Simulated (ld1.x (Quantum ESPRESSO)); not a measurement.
Configuration tests for Fe (Z = 26) (TM)

- Element: iron
- Generator: ld1.x (Quantum ESPRESSO) 7.5
- Type: norm-conserving Troullier–Martins (Kleinman–Bylander form)
- Functional: Wu–Cohen
- Relativity: scalar-relativistic
- Frozen core: [Ne]
- Valence charge: 16
- Reference configuration: 3s2 3p6 3d5 4s0 4p0 (charge +3)
- Partial waves: 3p (bound): rc 1.10 bohr; 3d (bound): rc 1.70 bohr; 3s (bound): rc 1.40 bohr
- Local potential: the s channel
- Core correction: Bessel-smoothed model core, default radius (core density twice the valence density)

Energies are relative to the spin-unpolarised reference configuration 3s2 3p6 3d5 4s0 4p0; without spin polarisation the order of configurations can differ from experiment.

```
valence configuration  charge  ΔE all-electron (eV)  error AE − PS (meV)
  3s2 3p6 3d6 4s2 4p0       0               -59.071                +2269
  3s2 3p6 3d6 4s1 4p0      +1               -50.311                +1512
  3s2 3p6 3d6 4s0 4p0      +2               -34.220                  +91
3s2 3p6 3d6 4s1.5 4p0    +0.5               -55.568                +1959
  3s2 3p6 3d5 4s2 4p0      +1               -44.819                +3621
  3s2 3p5 3d6 4s2 4p0      +1                 8.540                +3781
  3s2 3p6 3d6 4s0 4p1      +1               -45.203                 +362
```

Levels in the configuration 3s2 3p6 3d5 4s2 4p0:

```csv
level,all-electron (eV),pseudo (eV)
3s,-108.894,-106.781
3p,-74.855,-72.925
3d,-21.587,-19.920
4s,-14.117,-15.116
```

Run time: the run behind this needed 1.1 s (wall time) on one thread (processor not recorded).
